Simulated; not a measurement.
The structure below was handed to an optimiser as a first guess. [trisilylamine]+ (intended: bonds 9 H–Si, 3 N–Si), bond Si1-H7 stretched by 0.9 A.

```xyz
13

Si     0.2256     1.6322     0.4816
N     -0.0375     0.0180    -0.1258
Si    -1.6672    -0.5265    -0.4290
Si     1.2509    -1.1542    -0.0252
H     -0.7364     2.5112    -0.1793
H      0.0349     1.6807     1.9347
H      2.4404     2.2418    -0.0646
H     -2.4100     0.6025    -0.9845
H     -1.5905    -1.6249    -1.3895
H     -2.3031    -0.9857     0.8099
H      1.3013    -1.7613     1.3086
H      0.9896    -2.1798    -1.0326
H      2.5026    -0.4543    -0.3045
```
Charge +1, spin multiplicity 2.

Q: Describe the outcome of relaxing it with PBE0/def2-TZVP, unrestricted.

A: After 21 energy evaluations the energy has fallen by 60.2 kcal/mol and the intended bonds are there. Against the start: Newly counted as bonds: Si1–H7 (2.36 → 1.48 Å). The end point (C3h): minimum.

Final geometry:
Distances (Å): Si1–N2 1.811, Si1–H5 1.475, Si1–H6 1.482, Si1–H7 1.482, N2–Si3 1.811, N2–Si4 1.811, Si3–H8 1.482, Si3–H9 1.475, Si3–H10 1.482, Si4–H11 1.482, Si4–H12 1.482, Si4–H13 1.475; angles (°): N2–Si1–H5 106.8, N2–Si1–H6 103.6, N2–Si1–H7 103.5, H5–Si1–H6 114.5, H5–Si1–H7 114.6, H6–Si1–H7 112.3, Si1–N2–Si3 120.0, Si1–N2–Si4 120.0, Si3–N2–Si4 120.0, N2–Si3–H8 103.6, N2–Si3–H9 106.9, N2–Si3–H10 103.5, H8–Si3–H9 114.6, H8–Si3–H10 112.3, H9–Si3–H10 114.5, N2–Si4–H11 103.6, N2–Si4–H12 103.5, N2–Si4–H13 106.8, H11–Si4–H12 112.3, H11–Si4–H13 114.5, H12–Si4–H13 114.6.

Another start of this set ends 9.50 kcal/mol lower at this level (bonds 3 H–N, 6 H–Si, 1 N–Si, 2 Si–Si; Cs). At the end point <S²> = 0.76. Bonds are judged by distance (1.2 times the sum of covalent radii, 1.32 for bridging hydrogen, 1.5 where pieces are held stiffly; atoms across a flat four-ring of two O, N, S or halogen bridges, and doubly bridged s-block atoms, are not joined).
